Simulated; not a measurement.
Th I, 90 electrons, occupied as [Rn] 6d2 7s1.5 7p0.5 (fractional occupations, a model configuration).

Method: scalar-relativistic Kohn-Sham, r2SCAN, spin-polarised, spherical densities, finite nucleus; open shells are filled with parallel spins first (spin-orbit coupling, left out, can overturn this in heavy ions); meta-GGA in the generalised Kohn-Sham scheme; Fermi nuclear charge, rms radius 5.7848 fm; computed with a radial shooting solver on a logarithmic mesh with Libxc functionals.

Energy parts (hartree):
part                       energy
total                 -26436.5856
kinetic                30783.4974
electron-nucleus      -66636.6304
Hartree                 9870.3319
exchange-correlation    -453.7844

Orbitals (lengths in bohr, moments of r in powers of bohr; r(max) is where P^2 peaks; r(90%) holds 90 % of the orbital's charge):
orbital  occ.  eigenvalue (hartree)      <r^2>    r(max)       <r^4>  r(90%)
1s up       1             -4043.794  0.0002786  0.008451   2.204e-07  0.0261
1s down     1             -4043.794  0.0002786  0.008451   2.204e-07  0.0261
2s up       1             -751.2187   0.004173   0.04994  0.00003049  0.0924
2s down     1             -751.2170   0.004173   0.04994  0.00003049  0.0924
2p up       3             -628.9509   0.003690   0.04243  0.00002718  0.0897
2p down     3             -628.9496   0.003690   0.04243  0.00002718  0.0897
3s up       1             -188.8322    0.02669    0.1411    0.001075   0.224
3s down     1             -188.8318    0.02669    0.1411    0.001075   0.224
3p up       3             -154.5621    0.02841    0.1433    0.001264   0.234
3p down     3             -154.5616    0.02841    0.1433    0.001264   0.234
3d up       5             -123.6627    0.02365    0.1172   0.0009766   0.220
3d down     5             -123.6616    0.02365    0.1172   0.0009766   0.220
4s up       1             -47.80849     0.1240    0.3149     0.02202   0.474
4s down     1             -47.80727     0.1240    0.3149     0.02202   0.474
4p up       3             -36.56023     0.1439    0.3353     0.03026   0.514
4p down     3             -36.55920     0.1439    0.3353     0.03026   0.514
4d up       5             -24.80744     0.1580    0.3389     0.03857   0.548
4d down     5             -24.80611     0.1580    0.3389     0.03857   0.548
4f up       7             -12.24571     0.1611    0.2970     0.04698   0.576
4f down     7             -12.24415     0.1611    0.2970     0.04697   0.576
5s up       1             -10.58754     0.5461    0.6609      0.4187   0.987
5s down     1             -10.58266     0.5462    0.6609      0.4191   0.987
5p up       3              -7.16531     0.6918    0.7325      0.6854    1.12
5p down     3              -7.16087     0.6922    0.7325      0.6863    1.12
5d up       5              -3.42716     0.9805    0.8331       1.465    1.35
5d down     5              -3.42320     0.9803    0.8333       1.463    1.35
6s up       1              -1.74931      2.685     1.420       10.38    2.20
6s down     1              -1.73802      2.644     1.417       9.982    2.18
6p up       3              -0.91936      4.041     1.685       24.50    2.73
6p down     3              -0.88811      3.893     1.672       22.50    2.67
6d up       2              -0.15287      11.13     2.421       222.9    4.76
6d down     0              -0.08684      11.71     2.338       266.4    4.94
7s up       1              -0.20267      17.88     3.499       479.8    5.78
7s down   0.5              -0.13919      20.98     3.701       682.8    6.32
7p up     0.5              -0.06540      34.62     4.693        1917    8.15
7p down     0              -0.02384      35.21     4.719        1935    8.11

The highest occupied level is 7p up at -1.780 eV. The configuration is held as typed, so some empty levels lie below it. The density falls to 0.001 e/bohr^3 at r = 5.56 bohr. Summed over all electrons, <r^2> = 117.6 bohr^2, which gives a Langevin (diamagnetic) susceptibility term of -93.1 x 10^-6 cm^3/mol. The spin density at the nucleus is 70.21 e/bohr^3 (1s 0.41, 2s -0.83, 3s 0.19, 4s 1.36, 5s -0.14, 6s -20.61, 7s 89.83). Spin moment in Bohr magnetons: 3. The electron density at the nucleus is 5.726e+06 e/bohr^3 (large components only).

Timing: the run behind this took 0.79 s on one thread (processor not recorded).
